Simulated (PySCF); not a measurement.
C$_{4}$F$_{5}$, doublet, at a GFN2-xTB geometry. Base run: PySCF with PBE/STO-3G.

Input for PySCF:
```python
from pyscf import gto, scf, dft

mol = gto.Mole()
mol.atom = '''
    F     3.105387   -0.155701    0.756500
    C     2.249396   -0.206550   -0.245340
    F     2.850286   -0.395806   -1.403874
    C     0.908956   -0.082459   -0.101175
    C    -0.299175    0.037237    0.029529
    C    -1.738242    0.161569    0.189555
    F    -2.066030    0.478724    1.447784
    F    -2.253936    1.111153   -0.606033
    F    -2.382997   -0.978235   -0.109422
'''
mol.basis = 'sto-3g'
mol.charge = 0
mol.spin = 1
mol.verbose = 5
mol.build()

mf = dft.UKS(mol)
mf.xc = 'pbe'
mf.kernel()
```

The base run was repeated with changes; each row names its change, and settings that it needs were set with it.

```csv
change,ΔE vs base (eV),<S^2>,SCF cycles,dipole (D),outcome
base,0.00,0.756,13,1.14,converged
reference = restricted open-shell,0.02,0.750,13,1.18,converged
charge = 2; multiplicity = 2,-,-,50,-,not converged
charge = 1; multiplicity = 1,(withheld),0.000,15,-,converged
charge = 1; multiplicity = 3,-,-,50,-,not converged
charge = 0; multiplicity = 6,13.61,8.759,16,0.08,converged
charge = -1; multiplicity = 1,3.77,0.000,10,-,converged
charge = 0; multiplicity = 4,5.61,3.756,15,0.63,converged
charge = 1; multiplicity = 3; reference = restricted open-shell,-,-,50,-,not converged
```

Q: What belongs in the gaps?

A: 
- charge = 1; multiplicity = 1, ΔE vs base (eV): 5.12

Open shells are given as the SCF converged; they aren't shown to be the lowest states, and a large step between rows can be another state.

All states are at the same geometry, so the differences are vertical. Another spin state of an ion may lie lower. Anions depend strongly on diffuse functions, and one that lies above the neutral species isn't bound at this level. A row whose <S^2> is well above S(S+1) is a mixture of spin states.
